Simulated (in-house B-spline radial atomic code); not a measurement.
# Ionising neutral francium with different functionals

Computed with a radial B-spline atomic code at the basis-set limit: scalar-relativistic (spin-free X2C) Hamiltonian, Fermi nucleus of rms radius 5.6951 fm, spin-polarised at highest spin, spherical fractional occupations for the functionals, and exact exchange of hybrids averaged over the configuration. The ionisation energy is the difference of two self-consistent energies, [Rn] 7s1 → [Xe] 4f14 5d10 6s2 6p6, without Breit or QED terms; ε is the level of the shell that loses the electron (its least bound occupied spin orbital). There is no spin-orbit coupling in this Hamiltonian.

```json
{"method": "PBE0", "rung": "global hybrid", "ΔSCF (eV)": "4.04", "-ε(7s) (eV)": "2.75"}
{"method": "B3LYP", "rung": "global hybrid", "ΔSCF (eV)": "4.16", "-ε(7s) (eV)": "2.69"}
{"method": "TPSSh", "rung": "global hybrid", "ΔSCF (eV)": "3.88", "-ε(7s) (eV)": "2.40"}
{"method": "BHandHLYP", "rung": "global hybrid", "ΔSCF (eV)": "3.97", "-ε(7s) (eV)": "3.05"}
{"method": "r2SCAN0", "rung": "global hybrid", "ΔSCF (eV)": "3.96", "-ε(7s) (eV)": "2.83"}
{"method": "B97-1", "rung": "global hybrid", "ΔSCF (eV)": "3.86", "-ε(7s) (eV)": "2.48"}
{"method": "HSE06", "rung": "range-separated hybrid", "ΔSCF (eV)": "4.07", "-ε(7s) (eV)": "2.48"}
{"method": "wB97X", "rung": "range-separated hybrid", "ΔSCF (eV)": "3.78", "-ε(7s) (eV)": "3.79"}
{"method": "CAM-B3LYP", "rung": "range-separated hybrid", "ΔSCF (eV)": "4.08", "-ε(7s) (eV)": "3.41"}
{"method": "LC-wPBE", "rung": "range-separated hybrid", "ΔSCF (eV)": "3.86", "-ε(7s) (eV)": "3.99"}
```

Task: Among the functionals, which spreads more, the ΔSCF values or the orbital energies?

Result: The orbital energies: ΔSCF values span about 0.39 eV and the orbital energies 1.59 eV; here energy differences depend much less on the functional than eigenvalues do.

Task: How do they compare with the NIST value?

Result: NIST lists 4.073 eV (measured, ground level to ground level). Errors run from -0.30 to +0.09 eV; CAM-B3LYP is closest (+0.00 eV), but part of that can be cancellation, since the calculations leave out Breit-QED terms.

Time and hardware: 10 timed runs behind this took 1.3 to 11 s of wall time each (median 1.6 s), on one thread (processor not recorded).
